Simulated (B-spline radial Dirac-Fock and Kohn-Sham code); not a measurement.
**Ionisation of each subshell: Cf⁹⁶⁺**

System: californium as Cf⁹⁶⁺, 1s2; nuclear rms radius 5.8435 fm (A = 251).

Input of the calculation (task.json; shells as n, l, electrons):

```json
{"items": [{
  "Z": 98,
  "q": 96,
  "cfg": [[1, 0, 2]],
  "A": 251,
  "rrms": 5.8435,
  "do": ["binding"]
}]}
```

Launch: `python xray_run.py task.json out`

Model: multi-electron Dirac-Fock with separately optimised hole states, Breit and Lamb-shift corrections added in first order. Program: a radial B-spline solver. Correlation energy is missing from these numbers. Energies are counted from the vacuum level.

All terms are in eV, carry their sign (relaxation lowers the binding energy) and add up to the binding energy; ⟨r⟩ is the mean radius of the orbital in the initial state.

| subshell | −ε (Koopmans) | relaxation | Gaunt | retardation | QED | binding energy | ⟨r⟩ (bohr) |
| --- | --- | --- | --- | --- | --- | --- | --- |
| K (1s) | 151325.4 | -2.74 | -410.23 | 0.00 | -329.43 | 150583.1 | 0.012 |

For the deepest level, K (1s), the Breit terms make up -0.272 % of the binding energy, QED -0.219 % and orbital relaxation -0.002 %.

Going to the tabulated ground configuration of the next ion removes an electron from K (1s), computed at 150583.1 eV. NIST lists 150593 ± 5 eV as the ionisation energy of this species (theoretical), +9.95 eV from the computed value.
